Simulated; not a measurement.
Someone meant to run PBE/6-311G** run with an electronic-structure code on HSe, charge -1, singlet, at a GFN2-xTB geometry (a state made from the parent by changing its charge) (a gas-phase anion, which may not be bound at this level).

The input:
Input:
```yaml
crystal:
  periodic: [false, false, false]
  atoms:
    - {symbol: Se, position_ang: [-0.00000000, -0.00000000, -0.03928507]}
    - {symbol: H, position_ang: [0.00000000, 0.00000000, 1.33569224]}
basis:
  gaussian:
  orbitals: 6-311G__.json
hamiltonian:
  xc: pbe
total_charge: -1
```
The basis file holds 6-311G** in the JSON format of the Basis Set Exchange.

What the program printed (banner, timings and long lists left out):

```
Error: YAML parse error: error: line 7 column 11: `gaussian:` is empty; name the basis at `orbitals`, or remove the key
 --> <input>:7:11
  |
5 |     - {symbol: H, position_ang: [0.00000000, 0.00000000, 1.33569224]}
6 | basis:
7 |   gaussian:
  |           ^ `gaussian:` is empty; name the basis at `orbitals`, or remove the key
8 |   orbitals: 6-311G__.json
9 | hamiltonian:
  |
```

Task: Why isn't this the intended calculation, and what should change?

Result: The block under gaussian lost its indent. The program stops before any SCF cycle: `Error: YAML parse error: error: line 7 column 11: 'gaussian:' is empty; name the basis at 'orbitals', or remove the key`. Mend: indent orbitals under gaussian.
Input:
```diff
   gaussian:
-  orbitals: 6-311G__.json
+    orbitals: 6-311G__.json
 hamiltonian:
```
The mended run converges to -2401.78379 Eh.
